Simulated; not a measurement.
PBE against PBE0 for H8OSi3 (SMILES O[SiH2][SiH2][SiH3]), multiplicity 1. Each level is taken at its own relaxed geometries (where no basis is named, def2-TZVP; DFT functionals carry a dispersion term only where D3 is named).

The structure compared is the lowest at PBE0 among those that both levels reach and that pass the checks made (modes over 15 cm⁻¹, clear bonding, no singlet with degenerate open orbitals and, where defined, T1 under 0.022 for singlets or 0.03 for open shells and <S²> within 0.1 of the pure value). Its geometry at PBE0:

```xyz
12

O      1.1236     1.5294    -1.3151
Si     0.0260     1.7409    -0.0952
Si    -1.1125    -0.2896     0.1390
Si     0.3733    -2.0807     0.3931
H      1.6627     2.2816    -1.5640
H     -0.9116     2.8596    -0.4067
H      0.7062     2.0953     1.1855
H     -1.9829    -0.1902     1.3464
H     -1.9904    -0.5268    -1.0415
H      1.1952    -2.2475    -0.8341
H     -0.3688    -3.3456     0.6469
H      1.2793    -1.8263     1.5458
```
Charge 0, spin multiplicity 1.

At PBE another end (same bonds; that end against this one: another conformation, O–Si–Si–Si torsions 180° against 53°; C1) lies 0.2 kcal/mol lower; it is left out because the other level gives no like end that passes the checks.

```tsv
quantity	PBE	PBE0	PBE − PBE0
O[SiH2][SiH2][SiH3] (C1) above O[SiH2][SiH2][SiH3] (C1) [another conformation, H–O–Si–Si torsions 61° against 178°] (kcal/mol)	0.0	0.2	-0.2
mean O–H bond (Å)	0.970	0.958	+0.011
mean O–Si bond (Å)	1.674	1.655	+0.019
mean Si–H bond (Å)	1.499	1.490	+0.009
mean Si–Si bond (Å)	2.349	2.340	+0.009
highest mode (cm⁻¹)	3753	3916	-163
harmonic zero-point energy (kcal/mol)	44.17	45.67	-1.51
```

Energy differences are electronic, without zero-point terms. The ab initio and DFT runs are restricted. Only some starts were tried; other isomers or loose complexes may lie lower. Modes are matched by rank, not by symmetry. 

PBE0 is itself an approximate functional, so these are differences between two approximations. Differences are taken before rounding.
Bonds are judged by distance (1.2 times the sum of covalent radii, 1.32 for bridging hydrogen, 1.5 where pieces are held stiffly; atoms across a flat four-ring of two O, N, S or halogen bridges, and doubly bridged s-block atoms, are not joined).
